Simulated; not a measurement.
Consider the redistribution: `[CH3][GeH2][CH]=O` + `OB(O)[TeH]` → `[CH3][GeH2][B](O)O` + `O=C[TeH]`.

Isolated molecules relaxed with PBE0-D4/def2-TZVP; ΔE leaves out vibrations. CCSD(T)/CBS adds triple-zeta CCSD(T) − MP2 to the extrapolated MP2 energy (def2 sets, frozen cores). Functionals use def2-TZVPP. B3LYP here is the variant with VWN-RPA as its local correlation; programs differ in this. Elements past krypton have def2 core potentials. For Ge, Te outer-core shells are correlated without core-valence functions, which leaves a few kJ/mol of doubt a bond. Scalar relativity is left out up to krypton. One conformer a species, not always the lowest.

```csv
level,ΔE (kJ/mol),difference from CCSD(T)/CBS
r2SCAN-D4,22.1,-11.3
ωB97X-V,36.2,2.8
ωB97M-V,36.7,3.3
B2PLYP,29.3,-4.1
PBE,14.9,-18.5
r2SCAN,22.2,-11.2
PBE0,27.4,-6.0
B3LYP,24.4,-9.0
HF/def2-TZVPP,52.7,19.3
MP2/def2-TZVPP,37.6,4.2
SCS-MP2/def2-TZVPP,38.0,4.6
CCSD(T)/def2-TZVPP,35.0,1.6
HF/def2-QZVPP,52.3,18.9
MP2/def2-QZVPP,36.5,3.1
SCS-MP2/def2-QZVPP,37.5,4.1
MP2/CBS(def2),36.0,2.6
CCSD(T)/CBS,33.4,0
```

Largest T1 diagnostic among the species: 0.016.

From PBE to PBE0 (25 % exact exchange), in def2-TZVPP and without D4, ΔE moves by +12.4 kJ/mol. In def2-TZVPP, CCSD(T) changes the Hartree–Fock value by −17.7 kJ/mol (the triples alone add −4.1 kJ/mol) and MP2 changes it by −15.1 kJ/mol.

CCSD(T)/CBS has its own doubt, a few kJ/mol and more with outer-core shells, so smaller differences from it don't rank the levels.

Wall-clock times of runs on species here (5 to 12 atoms): PBE0-D4/def2-TZVPP single point (4 runs), 1.2 to 3.5 s each; B97M-V/def2-TZVPP single point (3 runs), 4.9 to 10 s each; MP2/def2-QZVPP single point (4 runs), 7 to 32 s each; CCSD(T)/def2-TZVPP single point (4 runs), 22 s to 5.9 min each. They ran on 2 to 4 threads of Arm Neoverse V1 or Arm Neoverse V2 (where recorded). Some hosts were shared with other jobs. The program was a development build.
